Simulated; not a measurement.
Reactions of C₃H₈BN (`CC1(C)BN1`).

Isolated molecules relaxed with PBE0-D4/def2-TZVP; ΔE leaves out vibrations. CBS: MP2 limit from def2 TZ/QZ plus the TZ coupled-cluster correction, frozen cores. This one scheme is used for every species. Functionals use def2-TZVPP. Each species was taken in one conformer, which may not be the lowest.

```json
{"reaction": "`CC1(C)BN1` + `C#CC=O` → `CC#CC=O` + `CC1BN1`", "CCSD(T)/CBS(def2) (kJ/mol)": "-17"}
{"reaction": "`CC1(C)BN1` + `C[NH][AlH][F]` → `C[N](C)[AlH][F]` + `CC1BN1`", "CCSD(T)/CBS(def2) (kJ/mol)": "39"}
{"reaction": "`CC1(C)BN1` + `Cl[SiH]1CC1` → `C[Si]1(Cl)CC1` + `CC1BN1`", "CCSD(T)/CBS(def2) (kJ/mol)": "?"}
{"reaction": "`CC1(C)BN1` + `COB(O)Cl` → `COB(Cl)OC` + `CC1BN1`", "CCSD(T)/CBS(def2) (kJ/mol)": "63"}
```

(1) Fill in the missing values. (An estimate is asked.)

Largest T1 diagnostic: 0.016, for `C#CC=O`.

## Answers

(1) Computed: `CC1(C)BN1` + `Cl[SiH]1CC1` → `C[Si]1(Cl)CC1` + `CC1BN1`: -40.1 kJ/mol.

Wall times of runs on species here: PBE0-D4/def2-TZVP vibrational analysis (7 runs), 69 s to 3.7 min each. They ran on 2 to 4 threads of various AMD EPYC and Arm Neoverse processors (where recorded). Some shared hosts; development build.
